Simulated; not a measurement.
`CC[Si](F)(F)F` → `C[Si](F)(F)F` + `[CH2]` (triplet) at 500 K and 1 bar (formal loss of a carbene).

Program: an electronic-structure code. Geometries: PBE0-D4/def2-TZVP. ΔE: electronic, gas phase. CCSD(T)/CBS adds triple-zeta CCSD(T) − MP2 to the extrapolated MP2 energy (def2 sets, frozen cores). This one scheme is used for every species. Triplets are unrestricted, without spin–orbit coupling. Each species was taken in one conformer, which may not be the lowest.

```
          species  CCSD(T)/CBS energy (Eh)  H − E (kJ/mol)  S (J/(mol·K))
  `CC[Si](F)(F)F`               -667.80639           246.6          424.7
   `C[Si](F)(F)F`               -628.55041           161.6          369.7
`[CH2]` (triplet)                -39.09499            62.7          213.9
```

H − E and S are ideal-gas, rigid-rotor, harmonic terms from PBE0-D4/def2-TZVP, for one conformer and one mirror image of each species, with the whole ground term of open shells counted as degenerate. 1 Eh = 2625.50 kJ/mol, R = 8.31446 J/(mol·K).

**Question.** By hand: ΔE, ΔH, ΔS and ΔG.

**Answer.** ΔE = (-628.55041) + (-39.09499) − (-667.80639) = 0.16099 Eh = 422.7 kJ/mol. Δ(H − E) = 161.6 + 62.7 − 246.6 = -22.3, so ΔH = 400.4 kJ/mol. ΔS = 369.7 + 213.9 − 424.7 = 158.9 J/(mol·K). ΔG = 400.4 − 500 × (158.9)/1000 = 320.9 kJ/mol.

**Question.** By hand: the equilibrium constant, and the temperature at which ΔG would vanish if ΔH and ΔS stayed fixed.

**Answer.** log₁₀ K = −ΔG/(RT ln 10) = -33.5. ΔG = 0 at ΔH/ΔS = 2520 K, far beyond where these terms or the molecules hold.

The number of gas molecules changes by +1, which sets the sign of ΔS. A doubt of 5 kJ/mol in ΔE shifts log₁₀ K by 0.5 here. Other conformers and mirror images would add mixing entropy, several J/(mol·K) or more a flexible species. A triplet takes part, so the spin changes. These are equilibria of isolated gas molecules and say nothing of rates. Largest T1 diagnostic: 0.011 (customary marks: 0.02 for closed shells, 0.045 for open ones).

Wall times of runs on species here (3 to 11 atoms): PBE0-D4/def2-TZVP relaxation (3 runs), 2.4 to 17 s each; PBE0-D4/def2-TZVP vibrational analysis (3 runs), 1.9 s to 2.1 min each. They ran on 2 to 4 threads of AMD EPYC 7R13 or Intel Xeon Platinum 8488C (where recorded). Some hosts were shared with other jobs. The program was a development build.
